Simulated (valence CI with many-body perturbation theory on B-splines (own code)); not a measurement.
# Lr62+: magnetic and hyperfine properties of the levels

Method: relativistic CI+MBPT: five valence electrons over a frozen Dirac-Fock core [Kr], radial functions for each j: 7 s, 7 p, 8 d, 6 f, 4 g, 1 h, with the one-electron correlation potential Σ1, the two-electron term Σ2, the three-electron term Σ3, Breit, model QED; selected CI, second order for the rest, scaled by the run's own slope (own B-spline code, finite nucleus).

No measured spectrum was set against this ion. As an estimate, large intervals hold to a few tenths of a per cent, small ones and those within an open d or f shell to about a per cent. Excitations out of the core, of the other parity, are not computed and may begin above about 222 eV (a cautious bound); beyond it only levels of the ground parity were kept, without lifetimes.

A/g_I is the dipole constant over the nuclear g factor μ/I (μ in nuclear magnetons, uniformly magnetised nucleus), B/Q the quadrupole constant per barn. Both hold the static response of the core; the bare values leave it out. Large factors of s and p1/2 electrons are usually good to 5 to 10 %; those of open d and f shells near neutrality can be off by tens of per cent, and small factors of p3/2, d and f electrons come from cancelling terms and can be off by a factor of two or in sign, in half-filled shells by more. B is blank for J = 1/2, where it vanishes, and for nearly pure S terms. Energies count from the lowest level.

Levels are named by their leading jj configuration (3d3/2^4 stands for four electrons in 3d with j = 3/2), which in mixed levels can hold well under half, so a name can repeat and another be missing. Letters in brackets count levels of one name in rising energy.

| Level | E (Ry) | g | A/g_I (MHz) | A/g_I bare | B/Q (MHz/b) | B/Q bare |
| --- | --- | --- | --- | --- | --- | --- |
| (4d3/2^4 4d5/2) J=5/2 | 0.000 | 1.221 | 35500 | 37500 | 80500 | 77100 |
| (4d3/2^3 4d5/2^2) J=5/2 [a] | 6.922 | 1.314 | 17900 | 20600 | 23900 | 22600 |
| (4d3/2^3 4d5/2^2) J=7/2 [a] | 7.430 | 1.169 | 40000 | 41500 | 93900 | 90700 |
| (4d3/2^3 4d5/2^2) J=3/2 [a] | 7.518 | 1.107 | 55800 | 56900 | 71400 | 68900 |
| (4d3/2^3 4d5/2^2) J=11/2 | 7.531 | 1.088 | 55500 | 56400 | -15900 | -16300 |
| (4d3/2^3 4d5/2^2) J=9/2 | 7.771 | 1.126 | 48600 | 49700 | 89800 | 86600 |
| (4d3/2^3 4d5/2^2) J=5/2 [b] | 7.955 | 1.118 | 50500 | 51600 | -9560 | -9070 |
| (4d3/2^3 4d5/2^2) J=7/2 [b] | 8.129 | 1.053 | 62000 | 62600 | -106000 | -102000 |
| (4d3/2^3 4d5/2^2) J=1/2 | 8.183 | 1.690 | -36900 | -30800 |  |  |
| (4d3/2^3 4d5/2^2) J=3/2 [b] | 9.010 | 0.811 | 100000 | 99000 | -102000 | -98500 |
| (4d3/2^2 4d5/2^3) J=5/2 [a] | 14.285 | 1.346 | 8840 | 11700 | 2540 | 2470 |
| (4d3/2^2 4d5/2^3) J=7/2 [a] | 14.714 | 1.208 | 33800 | 35600 | -1430 | -1390 |
| (4d3/2^2 4d5/2^3) J=11/2 | 14.767 | 1.094 | 53400 | 54300 | 622 | 636 |
| (4d3/2^2 4d5/2^3) J=9/2 [a] | 14.838 | 1.141 | 45300 | 46500 | -3990 | -3870 |
| (4d3/2^2 4d5/2^3) J=13/2 | 15.033 | 1.067 | 58300 | 58900 | -18.5 | 14.0 |
| (4d3/2^2 4d5/2^3) J=1/2 [a] | 15.040 | 0.402 | 174000 | 169000 |  |  |
| (4d3/2^2 4d5/2^3) J=3/2 [a] | 15.128 | 1.155 | 43600 | 45000 | 60.1 | -0.0217 |
| (4d3/2^2 4d5/2^3) J=5/2 [b] | 15.160 | 1.018 | 66500 | 66700 | -4080 | -3890 |
| (4d3/2^2 4d5/2^3) J=9/2 [b] | 15.433 | 1.101 | 52400 | 53300 | 869 | 846 |
| (4d3/2^2 4d5/2^3) J=7/2 [b] | 15.530 | 0.982 | 73000 | 73000 | -2350 | -2260 |
| (4d3/2^2 4d5/2^3) J=3/2 [b] | 15.596 | 0.866 | 92500 | 91600 | 4570 | 4510 |
| (4d3/2^2 4d5/2^3) J=5/2 [c] | 15.602 | 1.052 | 60700 | 61200 | 3080 | 2900 |
| (4d3/2^2 4d5/2^3) J=1/2 [b] | 15.895 | 1.732 | -54800 | -48800 |  |  |
| (4d3/2^2 4d5/2^3) J=7/2 [c] | 15.931 | 1.026 | 65500 | 65900 | 2060 | 1980 |
| (4d3/2^2 4d5/2^3) J=9/2 [c] | 16.322 | 1.102 | 52200 | 53200 | 11400 | 11100 |
| (4d3/2^2 4d5/2^3) J=3/2 [c] | 16.952 | 1.177 | 39600 | 41100 | -9980 | -9710 |
| (4d3/2^2 4d5/2^3) J=5/2 [d] | 17.187 | 1.174 | 39700 | 41200 | 8710 | 8470 |
| (4d3/2 4d5/2^4) J=5/2 [a] | 22.191 | 1.268 | 20500 | 22600 | -27500 | -26100 |
| (4d3/2 4d5/2^4) J=7/2 [a] | 22.644 | 1.178 | 39300 | 40900 | -99100 | -95800 |
| (4d3/2 4d5/2^4) J=11/2 | 22.748 | 1.075 | 56100 | 56800 | 15500 | 16000 |
| (4d3/2 4d5/2^4) J=3/2 [a] | 22.753 | 1.036 | 59000 | 59300 | -72800 | -70300 |
| (4d3/2 4d5/2^4) J=9/2 | 23.019 | 1.117 | 49000 | 50000 | -98000 | -94500 |
| (4d3/2 4d5/2^4) J=5/2 [b] | 23.220 | 1.109 | 50300 | 51300 | 14800 | 14200 |
| (4d3/2 4d5/2^4) J=7/2 [b] | 23.373 | 1.028 | 63500 | 63800 | 113000 | 109000 |
| (4d3/2 4d5/2^4) J=1/2 | 23.588 | 1.474 | -28100 | -24700 |  |  |
| (4d3/2 4d5/2^4) J=3/2 [b] | 24.375 | 0.842 | 99200 | 98200 | 109000 | 105000 |
| (4d5/2^5) J=5/2 | 30.477 | 1.169 | 37700 | 39100 | -92100 | -88400 |

Cost: the calculation behind this needed 4 min on one thread of Intel Xeon at 2.3 GHz. The host was shared with other jobs, which can slow a run.
